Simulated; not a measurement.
Species: C₂H₂Cl₃ (charge 0, doublet). It need not be the lowest isomer of its formula. SMILES: Cl[C](CCl)Cl
Geometry from a B3LYP-D3(BJ)/def2-TZVP optimisation:
```xyz
7

C     -1.1429    -0.4337    -0.3840
C      0.3169    -0.3841    -0.4301
Cl     1.2271    -1.2300     0.7428
Cl     1.0918     0.8958    -1.2554
Cl    -1.8466     0.7134     0.8840
H     -1.5772    -0.1179    -1.3272
H     -1.4943    -1.4211    -0.1023
```
Charge 0, spin multiplicity 2.

Property: atomisation energy (electronic, to ground-state atoms), in kcal/mol. Correlated levels leave the core frozen unless marked. UHF or UKS for open shells. Spin-orbit coupling is left out. Non-relativistic unless marked X2C. The coupled-cluster limit lacks core correlation, which all-electron functionals hold. CBS marks a two-point X^-3 extrapolation of the correlation energy; Hartree-Fock from the larger set. [CCSD(T)-MP2]/basis is that difference in the basis named.

```json
[
 {"level": "SVWN5/def2-TZVPD", "program": "unnamed code", "atomisation energy (kcal/mol)": "…"},
 {"level": "r2SCAN/def2-TZVPD", "program": "unnamed code", "atomisation energy (kcal/mol)": "555.2"},
 {"level": "B97M-V/def2-TZVPD", "program": "unnamed code", "atomisation energy (kcal/mol)": "551.8"},
 {"level": "PBE0/def2-QZVPP", "program": "unnamed code", "atomisation energy (kcal/mol)": "…"},
 {"level": "LC-wPBE/def2-TZVPD", "program": "unnamed code", "atomisation energy (kcal/mol)": "…"},
 {"level": "B2PLYP/def2-TZVPD", "program": "unnamed code", "atomisation energy (kcal/mol)": "535.4"},
 {"level": "SCS-MP2/cc-pV(T+d)Z", "program": "unnamed code", "atomisation energy (kcal/mol)": "529.3"},
 {"level": "X2C-CCSD(T)/cc-pVTZ-DK", "program": "unnamed code", "atomisation energy (kcal/mol)": "…"},
 {"level": "RI-MP2/CBS(cc-pV(T+d)Z,cc-pV(Q+d)Z)+[CCSD(T)-MP2]/cc-pV(T+d)Z", "program": "unnamed code", "atomisation energy (kcal/mol)": "543.6"}
]
```

Task: Fill in the missing entries.

Result: 
- SVWN5/def2-TZVPD, atomisation energy (kcal/mol): 655.5
- PBE0/def2-QZVPP, atomisation energy (kcal/mol): 554.9
- LC-wPBE/def2-TZVPD, atomisation energy (kcal/mol): 544.5
- X2C-CCSD(T)/cc-pVTZ-DK, atomisation energy (kcal/mol): 521.5
